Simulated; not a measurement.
Species: Lv. Configuration: [Rn] 5f14 6d10 7s2 7p3 7d1 (a chosen configuration; the ground configuration is not known). Calculated with a radial shooting solver on a logarithmic mesh with Libxc functionals: scalar-relativistic Kohn-Sham, BLYP, spin-unpolarised, spherical densities, point nucleus.

Local quantities along the radius. ELF = 1/(1 + alpha^2) is the electron localisation function; alpha = (tau - tau_W)/tau_unif compares the Pauli kinetic energy density with that of the uniform gas; s = |grad rho|/(2 (3 pi^2)^(1/3) rho^(4/3)) is the reduced gradient. tau is taken from the large components.

r (bohr)	ELF	alpha	s
0.000616	1.000	0.01036	1.232
0.0007346	1.000	0.01214	1.132
0.0008759	1.000	0.01437	1.047
0.001045	1.000	0.01721	0.9757
0.001246	1.000	0.02090	0.9161
0.001497	0.999	0.02607	0.8658
0.001785	0.999	0.03286	0.8287
0.002129	0.998	0.04237	0.8018
0.002538	0.997	0.05608	0.7849
0.003027	0.994	0.07650	0.7776
0.003609	0.988	0.1079	0.7796
0.004304	0.976	0.1580	0.7899
0.005132	0.946	0.2397	0.8059
0.00612	0.877	0.3746	0.8211
0.007298	0.741	0.5918	0.8224
0.008702	0.549	0.9058	0.7874
0.01038	0.390	1.250	0.6921
0.01247	0.329	1.428	0.5330
0.01487	0.379	1.281	0.3827
0.01774	0.516	0.9694	0.2986
0.02115	0.664	0.7108	0.2917
0.02522	0.749	0.5791	0.3367
0.03007	0.750	0.5769	0.4061
0.03586	0.654	0.7278	0.4701
0.04276	0.470	1.062	0.4748
0.05099	0.350	1.363	0.3642
0.0608	0.410	1.199	0.2224
0.0725	0.588	0.8366	0.1976
0.08645	0.691	0.6688	0.2756
0.1031	0.632	0.7627	0.3794
0.1239	0.421	1.173	0.3987
0.1478	0.353	1.354	0.2452
0.1762	0.534	0.9347	0.1628
0.2101	0.688	0.6728	0.2553
0.2505	0.649	0.7351	0.4143
0.2987	0.410	1.200	0.5048
0.3562	0.306	1.507	0.3180
0.4248	0.525	0.9517	0.1927
0.5065	0.649	0.7360	0.2875
0.604	0.577	0.8557	0.4124
0.7202	0.457	1.090	0.4681
0.8588	0.446	1.115	0.4435
1.024	0.528	0.9447	0.4453
1.231	0.568	0.8729	0.5181
1.468	0.532	0.9382	0.6197
1.75	0.475	1.052	0.7290
2.087	0.428	1.155	0.8418
2.489	0.396	1.235	0.9666
2.968	0.359	1.338	1.133
3.539	0.268	1.652	1.381
4.22	0.120	2.708	1.683
5.032	0.035	5.244	1.819
6	0.017	7.607	1.567
7.155	0.018	7.361	1.302
8.532	0.021	6.769	1.384
10.26	0.019	7.151	1.779
12.23	0.013	8.675	2.439
14.58	0.007	12.07	3.534
17.39	0.003	19.54	5.463
20.73	0.001	37.68	9.140
24.72	0.000	88.96	16.81
29.48	0.000	265.3	34.52

On this mesh the ELF has minima near r = 0.012, 0.051, 0.15, 0.36, 0.86 bohr, which separate the shells, and maxima near 0.030 (0.75), 0.086 (0.69), 0.21 (0.69), 0.51 (0.65), 1.2 (0.57).

Self-consistent cycle (total energy in hartree, residual of the potential): 1: -51912.42932, 2e+01; 2: -51914.61171, 1e+01; 3: -51909.84398, 2e+00; 4: -51908.75454, 3e-01; 5: -51908.78009, 2e-02; 6: -51908.79341, 3e-03; 7: -51908.79403, 2e-04; 8: -51908.79416, 1e-04; 9: -51908.79415, 8e-05; 10: -51908.79415, 6e-07; 11: -51908.79415, 4e-07; 12: -51908.79415, 2e-07; 13: -51908.79415, 7e-08; 14: -51908.79415, 7e-09.

The run behind this took 0.24 s of wall time on one thread (processor not recorded).
